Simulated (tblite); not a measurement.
Input of a run (GFN2-xTB geometry optimisation, gas phase (tblite 0.8.0)), started from a force field or distance geometry:
```
{"job": {"kind": "relax", "xc": "GFN2-xTB", "basis": "xTB"}, "charge": 0, "multiplicity": 1}
C      0.271800    -0.517300     3.785100
C      0.166100    -0.698200     2.593400
Si     0.036400    -1.001900     0.753600
F      0.048600    -2.578500     0.490200
C      1.455200    -0.234600    -0.195100
C      2.362400     0.257200    -0.816000
C      3.480700     0.854100    -1.559800
C     -1.659200    -0.356800     0.090800
C     -1.843400     1.148500     0.261300
C     -1.916900    -0.752200    -1.372400
H      0.346200    -0.353400     4.834300
H      4.016400     0.083900    -2.121700
H      3.113300     1.606900    -2.251100
H      4.192600     1.332700    -0.878600
H     -2.430200    -0.854500     0.699000
H     -1.745000     1.451000     1.321400
H     -2.845700     1.462900    -0.066200
H     -1.115000     1.711600    -0.324500
H     -1.186700    -0.277000    -2.042800
H     -2.908600    -0.438000    -1.688800
H     -1.847900    -1.829300    -1.512800
```

Output (eV, eV/Å):
```
step      E/eV     max force
  0    -792.16484    1.272
  1    -792.18252    1.837
  2    -792.20521    0.668
  3    -792.21360    0.390
  4    -792.21773    0.702
  5    -792.22766    0.276
  6    -792.23460    0.301
  7    -792.23687    0.136
  8    -792.23812    0.080
  9    -792.23907    0.103
 10    -792.23992    0.080
 11    -792.24072    0.060
 12    -792.24144    0.047
 13    -792.24193    0.048
 14    -792.24220    0.049
 15    -792.24237    0.038
 16    -792.24252    0.031
 17    -792.24269    0.041
 18    -792.24286    0.034
 19    -792.24303    0.032
 20    -792.24317    0.032
 21    -792.24329    0.026
 22    -792.24338    0.024
 23    -792.24347    0.029
 24    -792.24355    0.026
 25    -792.24362    0.017
 26    -792.24368    0.020
 27    -792.24375    0.026
 28    -792.24382    0.026
 29    -792.24388    0.017
 30    -792.24392    0.013
 31    -792.24396    0.015
 32    -792.24399    0.022
 33    -792.24404    0.021
 34    -792.24407    0.013
 35    -792.24409    0.011
 36    -792.24411    0.011
 37    -792.24414    0.015
 38    -792.24417    0.016
 39    -792.24422    0.014
 40    -792.24426    0.016
 41    -792.24430    0.017
 42    -792.24435    0.022
 43    -792.24442    0.022
 44    -792.24449    0.021
 45    -792.24455    0.017
 46    -792.24459    0.021
 47    -792.24465    0.023
 48    -792.24471    0.021
 49    -792.24478    0.017
 50    -792.24483    0.017
 51    -792.24488    0.013
 52    -792.24492    0.015
 53    -792.24496    0.015
 54    -792.24498    0.010
 55    -792.24499    0.007
```

**Question.** Summarise the run.

**Answer.** The energy falls by 0.080 eV over 55 L-BFGS steps, the largest force on an atom goes from 1.27 to 0.007 eV/Å, and the atoms move by 0.058 Å rms after alignment. The bond that changes most is Si3–C5 (fluorine-bound silicon to alkyne carbon), which shortens by 0.029 Å. Bonds longer at the end by more than 0.005 Å: 1 of 20; shorter: 11. Among the angles that change most is Si3–C8–H15, from 105.9° to 108.4°. The energy never rose by more than 1e-5 eV on the way. The first step brought 22 % of the lowering.

**Question.** What are the final bond lengths?

**Answer.** C1≡C2 1.201 Å, C2–Si3 1.850 Å, Si3–F4 1.624 Å, Si3–C5 1.842 Å, C5≡C6 1.205 Å, C6–C7 1.444 Å, Si3–C8 1.907 Å, C8–C9 1.528 Å, C8–C10 1.529 Å, C1–H11 1.052 Å, C7–H12 1.090 Å, C7–H13 1.090 Å, C7–H14 1.090 Å, C8–H15 1.097 Å, C9–H16 1.088 Å, C9–H17 1.089 Å, C9–H18 1.089 Å, C10–H19 1.089 Å, C10–H20 1.090 Å, C10–H21 1.088 Å. Numbering counts from 1 in the input's order; the species is `C#C[Si@](F)(C#CC)C(C)C`.

Its lowest GFN2-xTB frequency is 6i cm⁻¹, too small to tell a flat minimum from a shallow saddle. One conformer, not necessarily the lowest.

Conformer computed: `[CH:1]#[C:2][Si@:3]([F:4])([C:5]#[C:6][CH3:7])[CH:8]([CH3:9])[CH3:10]`: C2–Si3–C8–C9 62°.

Wall time of the runs with 21 atoms in the input: GFN2-xTB geometry optimisation, 0.4 s; GFN2-xTB harmonic vibrations run, 0.85 s. They ran on one thread of Arm Neoverse V2. This isn't a like-for-like benchmark. The hosts were shared with other jobs.
